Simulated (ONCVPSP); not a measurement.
## carbon (C): ONCV pseudisation with PBE, scalar-relativistic reference atom.

* Element: C (Z = 6)
* Generator: ONCVPSP 4.0.1
* Type: optimised norm-conserving Vanderbilt (ONCV)
* Functional: PBE
* Relativity: scalar-relativistic
* Frozen core: [He]
* Valence charge: 4
* Reference configuration: 2s2 2p2
* Partial waves: 2s: rc 0.95 bohr, ncon 5, nbas 10, qcut 6.7 1/bohr, 2 projectors, debl 2.6 Ha; 2p: rc 2.00 bohr, ncon 4, nbas 7, qcut 8.4 1/bohr, 1 projector
* Local potential: polynomial inside 0.85 bohr (lpopt 5, dvloc0 -1 Ha)
* Core correction: Teter function, fcfact 2, rcfact 1.2

All-electron outer shells of the reference configuration (PBE, scalar-relativistic, ld1.x):

```json
{"shell": "1s", "level (eV)": "-273.38", "outermost node (bohr)": "–", "outermost maximum (bohr)": "0.17"}
{"shell": "2s", "level (eV)": "-13.75", "outermost node (bohr)": "0.38", "outermost maximum (bohr)": "1.22"}
{"shell": "2p", "level (eV)": "-5.29", "outermost node (bohr)": "–", "outermost maximum (bohr)": "1.20"}
```

Calculated quality:

```
Cutoffs needed             : 19 Ha and 67 Ha (the cutoffs (Ha) at which the residual kinetic energy of the hardest occupied pseudo-wave falls to 1 and 0.1 mHa per electron) The cutoffs count occupied waves only; projector 2 of the s channel, the hardest unoccupied one, needs 236 Ha at the loose tolerance.
Ghost test                 : no bound ghost flagged; no localised positive-energy state flagged
Largest excitation error   : +506 meV (all-electron minus pseudo) for 2s1 2p0, out of 4 test configurations
rms error of d²Exc/dni dnj : 2.08 mHa without and 1.93 mHa with the model core
```

Generation and tests took about 2.1 s on one core of a shared server CPU.
